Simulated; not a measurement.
Values are calculated unless marked as measured or tabulated.
All-electron atom: the hafnium ion Hf+ in [Kr] 4d10 4f14 5s2 5p5 5d1 6s2 7s1 (not the ground configuration).

Code: a radial shooting solver on a logarithmic mesh with Libxc functionals. Model: scalar-relativistic Kohn-Sham, PBE, spin-polarised, spherical densities, point nucleus; open shells are filled with parallel spins first (spin-orbit coupling, left out, can overturn this in heavy ions).

Energy parts (eV):
part                       energy
total                  -410248.89
kinetic                 449574.83
electron-nucleus      -1010842.74
Hartree                 159370.21
exchange-correlation     -8351.19

Orbitals (lengths in bohr, moments of r in powers of bohr; <r^-3> diverges for s and p1/2):
| orbital | occ. | eigenvalue (eV) | <r^4> | <r^-3> | <1/r> |
|---|---|---|---|---|---|
| 1s up | 1 | -65308.41 | 6.617e-07 | - | 83.84 |
| 1s down | 1 | -65308.32 | 6.616e-07 | - | 83.84 |
| 2s up | 1 | -11185.09 | 0.0001006 | - | 19.57 |
| 2s down | 1 | -11185.00 | 0.0001006 | - | 19.57 |
| 2p up | 3 | -9822.809 | 0.00007815 | 17780 | 17.85 |
| 2p down | 3 | -9822.697 | 0.00007815 | 17780 | 17.85 |
| 3s up | 1 | -2563.326 | 0.003729 | - | 7.241 |
| 3s down | 1 | -2563.274 | 0.003729 | - | 7.241 |
| 3p up | 3 | -2156.415 | 0.003986 | 3924 | 6.712 |
| 3p down | 3 | -2156.351 | 0.003986 | 3924 | 6.712 |
| 3d up | 5 | -1675.144 | 0.003093 | 510.0 | 6.350 |
| 3d down | 5 | -1675.061 | 0.003093 | 510.0 | 6.350 |
| 4s up | 1 | -531.9039 | 0.08914 | - | 3.067 |
| 4s down | 1 | -531.7765 | 0.08909 | - | 3.066 |
| 4p up | 3 | -398.4723 | 0.1189 | 899.0 | 2.791 |
| 4p down | 3 | -398.3404 | 0.1188 | 899.0 | 2.791 |
| 4d up | 5 | -226.1176 | 0.1801 | 99.04 | 2.474 |
| 4d down | 5 | -225.9422 | 0.1792 | 99.12 | 2.475 |
| 5s up | 1 | -86.3553 | 2.955 | - | 1.183 |
| 5s down | 1 | -84.9088 | 2.931 | - | 1.188 |
| 5p up | 3 | -54.2014 | 5.719 | 125.1 | 0.9981 |
| 5p down | 2 | -52.5678 | 5.748 | 126.2 | 1.001 |
| 4f up | 7 | -36.2479 | 0.8466 | 15.59 | 1.923 |
| 4f down | 7 | -35.8134 | 0.8088 | 15.74 | 1.933 |
| 5d up | 1 | -17.8939 | 30.76 | 7.045 | 0.6742 |
| 5d down | 0 | -16.4300 | 34.64 | 6.775 | 0.6622 |
| 6s up | 1 | -16.3044 | 118.3 | - | 0.4516 |
| 6s down | 1 | -15.5775 | 126.7 | - | 0.4417 |
| 7s up | 1 | -5.4211 | 2829 | - | 0.1937 |

The highest occupied level is 7s up at -5.421 eV. The configuration is held as typed, so some empty levels lie below it. Summed over all electrons, <r^2> = 94.97 bohr^2, which gives a Langevin (diamagnetic) susceptibility term of -75.2 x 10^-6 cm^3/mol. Spin moment in Bohr magnetons: 3.

Cost: the calculation behind this took 0.48 s (wall time) on one thread (processor not recorded).
